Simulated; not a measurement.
Program: an electronic-structure code.

The input (input.yaml):

```yaml
crystal:
  lattice:
    - [9.148165, 0.0, 0.0]
    - [0.0, 9.148165, 0.0]
    - [0.0, 0.0, 9.148165]
  atoms:
    - { symbol: C, position: [0.67551084, 0.47355951, 0.61762712] }
    - { symbol: O, position: [0.76714049, 0.43253281, 0.6955179] }
    - { symbol: O, position: [0.5680433, 0.52436173, 0.55957081] }
    - { symbol: C, position: [0.84422056, 0.97258956, 0.12890754] }
    - { symbol: O, position: [0.84322852, 1.0192978, 0.24276293] }
    - { symbol: O, position: [0.83929942, 0.95299545, 0.00279828] }
    - { symbol: C, position: [0.5034461, 0.15424308, 1.00972952] }
    - { symbol: O, position: [0.54520534, 0.04621395, 1.07850752] }
    - { symbol: O, position: [0.44697159, 0.19804539, 0.90068714] }
    - { symbol: C, position: [0.6426906, 0.77060646, 0.3347517] }
    - { symbol: O, position: [0.76446364, 0.72255265, 0.32238539] }
    - { symbol: O, position: [0.52574185, 0.80667312, 0.35444026] }
    - { symbol: C, position: [0.05986478, 0.54047086, 0.40572257] }
    - { symbol: O, position: [0.03021389, 0.44127773, 0.32919956] }
    - { symbol: O, position: [0.09393094, 0.65447433, 0.45715089] }
    - { symbol: O, position: [0.1323619, 0.08785557, 0.10985281] }
    - { symbol: C, position: [0.19389414, 0.0655064, 0.22036412] }
    - { symbol: H, position: [0.15219835, 0.0813759, 0.33635338] }
    - { symbol: H, position: [0.29524294, -0.00670811, 0.20816734] }
    - { symbol: O, position: [0.34396106, 0.07606842, 0.49588246] }
    - { symbol: C, position: [0.42553566, 0.10604148, 0.39901982] }
    - { symbol: H, position: [0.52910543, 0.08308159, 0.38215419] }
    - { symbol: H, position: [0.37247533, 0.14650295, 0.29653561] }
    - { symbol: O, position: [0.83683905, 0.41988592, 1.0269439] }
    - { symbol: C, position: [0.96408925, 0.38661523, 1.07268931] }
    - { symbol: H, position: [1.06034293, 0.45618205, 1.07458005] }
    - { symbol: H, position: [0.97732746, 0.26853219, 1.10965422] }
    - { symbol: O, position: [0.35188896, 0.87704204, 0.77458179] }
    - { symbol: C, position: [0.31663535, 1.00188999, 0.79823142] }
    - { symbol: H, position: [0.26619881, 1.04032443, 0.90346661] }
    - { symbol: H, position: [0.34834715, 1.0837855, 0.70785665] }
    - { symbol: O, position: [0.47905927, 0.41261696, 0.12931502] }
    - { symbol: C, position: [0.569377, 0.5086711, 0.1009625] }
    - { symbol: H, position: [0.62238005, 0.53502252, -0.00824447] }
    - { symbol: H, position: [0.60209074, 0.61115994, 0.17091377] }
    - { symbol: O, position: [0.07718425, 0.73284517, 1.1080221] }
    - { symbol: C, position: [-0.00418406, 0.69300822, 1.01400373] }
    - { symbol: H, position: [-0.12133131, 0.70938573, 1.01586517] }
    - { symbol: H, position: [0.03940025, 0.64037736, 0.90388435] }
basis:
  ecutwfc: 420.0
kpoints:
  mp_grid: { grid: [1, 1, 1] }
hamiltonian:
  xc: pbe
  dispersion: d3bj
scf:
  occupations: { method: fermi_dirac, width: 0.05 }
  lower_state_search: "off"
  max_iter: 67
md:
  timestep: 0.5
  n_steps: 25
  ensemble: nvt_langevin
  initial_velocities: maxwell_boltzmann
  seed: 153730
  friction: 0.02
```

Run as:

```bash
$ dft run input.yaml --threads 1 --pin off --max-ram 3072MiB --backend cpu --events-out ev --progress --plain --runs-dir out
```

Task: What happens when this is run?

Result: The input was rejected before any iteration.

```
Error: invalid value for `md.temperature`: is required — the nvt_* ensembles, npt_langevin and the maxwell_boltzmann velocity draw need a target temperature in K
```

Time and hardware: the PBE-D3(BJ) dynamics run behind this (39 atoms in its input) lasted 0.03 s of wall time on one thread of Arm Neoverse N1. The host was shared, and the program was a development build.
